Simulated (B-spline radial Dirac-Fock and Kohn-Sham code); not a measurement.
Characteristic X-ray lines: Bk¹¹⁺

System: the Bk¹¹⁺ ion, configuration 1s2 2s2 2p6 3s2 3p6 3d10 4s2 4p6 4d10 4f14 5s2 5p6 5d10 5f4 6s2 6p2.

Level of theory: multi-electron Dirac-Fock with separately optimised hole states, Breit and Lamb-shift corrections added in first order; a radial B-spline solver. A line energy is the difference of two single-hole energies; the list is a selection of electric-dipole transitions between resolved j subshells. Correlation energy is missing from these numbers.

```csv
line,energy (keV),wavelength (Å)
K-O3,131.308,0.094422
K-O2,131.228,0.094480
Kβ2',130.296,0.095156
Kβ2'',129.982,0.095386
Kβ1,126.564,0.097962
Kβ3,125.401,0.098870
Kα1,112.115,0.11059
Kα2,107.179,0.11568
Lγ4,25.025,0.49544
L1-O2,24.946,0.49701
L2-P1,24.348,0.50921
Lγ6,24.248,0.51132
Lγ3,24.014,0.51631
L2-O1,23.971,0.51722
Lγ2,23.699,0.52315
Lγ1,23.412,0.52957
Lγ5,22.616,0.54821
Lβ3,20.281,0.61133
Lβ1,20.015,0.61947
L3-P1,19.413,0.63868
Lβ5,19.324,0.64160
L3-O4,19.312,0.64201
Lβ4,19.118,0.64851
Lβ7,19.036,0.65133
Lβ2,18.533,0.66898
Lβ15,18.477,0.67104
Lη,17.816,0.69593
Lβ6,17.680,0.70125
Lα1,15.304,0.81012
Lα2,15.079,0.82224
```

Values without a named source are computed, but for edge energies of neutral atoms, which are taken from tables.
